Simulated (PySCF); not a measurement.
Delta-SCF ions had no search for a lower state. Excitations are Tamm–Dancoff values on a coarser integration grid. The basis has no diffuse functions, so Rydberg states are missing or too high.

**C5H8O, SMILES `C=CC(=C)OC` (C–C–C–O torsion 0°, C–C–O–C torsion 0°) (charge 0, multiplicity 1)**

These are PBE-D3(BJ)/def2-TZVP // B3LYP-D3(BJ)/def2-TZVP in PySCF values and carry that method's errors.

HOMO: -5.41 eV
dipole moment: 1.01 D
HOMO–LUMO gap: 3.86 eV
LUMO: -1.55 eV
S1 excitation (TDA): 5.09 eV
S1 oscillator strength: 0.149
brightest of the four lowest singlets (TDA): 6.40 eV
T1 excitation (TDA): 3.23 eV
S1–T1 gap (TDA): 1.86 eV
vertical ionisation energy (Delta-SCF): 8.29 eV
total energy: -270.2840 Ha
cost: roughly 8 core-minutes

```xyz
14

C      2.0295     1.0699    -0.7735
C      1.6097     0.0367    -0.0470
C      0.2092    -0.2984     0.2054
C     -0.1452    -1.3574     0.9490
O     -0.6552     0.5655    -0.3858
C     -2.0415     0.3384    -0.2090
H      3.0849     1.2572    -0.9182
H      1.3303     1.7508    -1.2392
H      2.3253    -0.6351     0.4122
H      0.6262    -1.9812     1.3741
H     -1.1694    -1.6273     1.1510
H     -2.5508     1.1294    -0.7541
H     -2.3362    -0.6343    -0.6134
H     -2.3168     0.3858     0.8486
```
